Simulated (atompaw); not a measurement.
**Scattering properties, PAW (atompaw) potential for sulfur**

- Element: S (Z = 16)
- Generator: atompaw 4.2.0.5
- Type: PAW
- Functional: PBEsol
- Relativity: scalar-relativistic
- Frozen core: [Ne]
- Valence charge: 6
- Reference configuration: 3s2 3p4
- Partial waves: 3s (bound): rc 1.60 bohr; 3s channel at 2.9 Ry: rc 1.60 bohr; 3p (bound): rc 1.60 bohr; 3p channel at 0.8 Ry: rc 1.60 bohr; 3d channel at 0.45 Ry: rc 1.60 bohr; 3d channel at 2.4 Ry: rc 1.60 bohr
- Local potential: ultrasoft scheme with l = 3 at 1 Ry, radius 1.35 bohr
- Core correction: smooth core density matched at 1.30 bohr
- Augmentation charge: besselshape compensation charge, radius 1.15 bohr; PAW radius 1.60 bohr; waves and projectors: custom rrkj gramschmidtortho

The phase is arctan(r·u′/u) with u = r·R(r), unwrapped; energies in Ry, scanned from -3 to 5 Ry. A pole is an energy at which the radial function vanishes at the test radius. The pseudo phase is shifted by a multiple of π to meet the all-electron one at the reference energy, and phase errors are pseudo minus all-electron; the curves can meet again beyond the range given. Levels narrower than the energy grid can be missing from the lists of poles.

| channel | radius (bohr) | reference energy (Ry) | poles, all-electron | poles, pseudo | unbroken range about the reference energy with phases within 0.05 rad | phase error 1 Ry above the reference energy (rad) |
| --- | --- | --- | --- | --- | --- | --- |
| s | 1.60 | -1.26 | 3.13 | 3.13 | the whole range | -0.000 |
| p | 1.60 | -0.51 | 4.26 | 4.24 | the whole range | -0.000 |
| d | 1.60 | 0.45 | 4.86 | 4.88 | the whole range | +0.000 |

Phases in the p channel:

```json
{"E (Ry)": "-3.00", "all-electron": "1.081", "pseudo": "1.081"}
{"E (Ry)": "-2.52", "all-electron": "1.010", "pseudo": "1.009"}
{"E (Ry)": "-2.04", "all-electron": "0.906", "pseudo": "0.906"}
{"E (Ry)": "-1.56", "all-electron": "0.747", "pseudo": "0.747"}
{"E (Ry)": "-1.08", "all-electron": "0.492", "pseudo": "0.492"}
{"E (Ry)": "-0.60", "all-electron": "0.090", "pseudo": "0.090"}
{"E (Ry)": "-0.12", "all-electron": "-0.403", "pseudo": "-0.403"}
{"E (Ry)": "0.36", "all-electron": "-0.805", "pseudo": "-0.805"}
{"E (Ry)": "0.84", "all-electron": "-1.061", "pseudo": "-1.061"}
{"E (Ry)": "1.32", "all-electron": "-1.221", "pseudo": "-1.221"}
{"E (Ry)": "1.80", "all-electron": "-1.327", "pseudo": "-1.327"}
{"E (Ry)": "2.28", "all-electron": "-1.401", "pseudo": "-1.401"}
{"E (Ry)": "2.76", "all-electron": "-1.457", "pseudo": "-1.457"}
{"E (Ry)": "3.24", "all-electron": "-1.500", "pseudo": "-1.501"}
{"E (Ry)": "3.72", "all-electron": "-1.536", "pseudo": "-1.537"}
{"E (Ry)": "4.20", "all-electron": "-1.567", "pseudo": "-1.568"}
{"E (Ry)": "4.68", "all-electron": "-1.594", "pseudo": "-1.596"}
```

The atompaw run behind this took 1.9 s on one thread (processor not recorded).
